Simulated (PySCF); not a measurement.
**Radial density of Fm⁸⁵⁺ (fermium, charge +85)**

r2SCANh, [Ne] 3s2 3p3, high-spin 4S determinant. Computed with PySCF 2.14 in an even-tempered Gaussian basis (16 s from 33 bohr⁻², ratio 2.5; 13 p from 43 bohr⁻², ratio 2.5; 4 d from 160 bohr⁻², ratio 2.7; 4 f from 240 bohr⁻², ratio 2.7), with scalar relativity by spin-free X2C-1e.

```json
{"r (bohr)": "0.0148", "4πr²ρ (e/bohr)": "120.2", "4πr²(ρα − ρβ)": "7.0654"}
{"r (bohr)": "0.0249", "4πr²ρ (e/bohr)": "151.5", "4πr²(ρα − ρβ)": "12.1643"}
{"r (bohr)": "0.0419", "4πr²ρ (e/bohr)": "167.3", "4πr²(ρα − ρβ)": "5.1127"}
{"r (bohr)": "0.0705", "4πr²ρ (e/bohr)": "70.38", "4πr²(ρα − ρβ)": "4.8448"}
{"r (bohr)": "0.119", "4πr²ρ (e/bohr)": "54.33", "4πr²(ρα − ρβ)": "29.4656"}
{"r (bohr)": "0.199", "4πr²ρ (e/bohr)": "9.837", "4πr²(ρα − ρβ)": "6.3467"}
{"r (bohr)": "0.335", "4πr²ρ (e/bohr)": "0.07816", "4πr²(ρα − ρβ)": "0.0517"}
```

Densities and radii are taken from the X2C orbitals without a picture-change correction, which distorts them close to the nucleus.

Spin-orbit coupling, which splits the p, d and f shells strongly at this Z, is absent. Spin-orbit coupling is strong in this species (close to jj coupling), so the high-spin LS determinant is a model state, not a physical level.
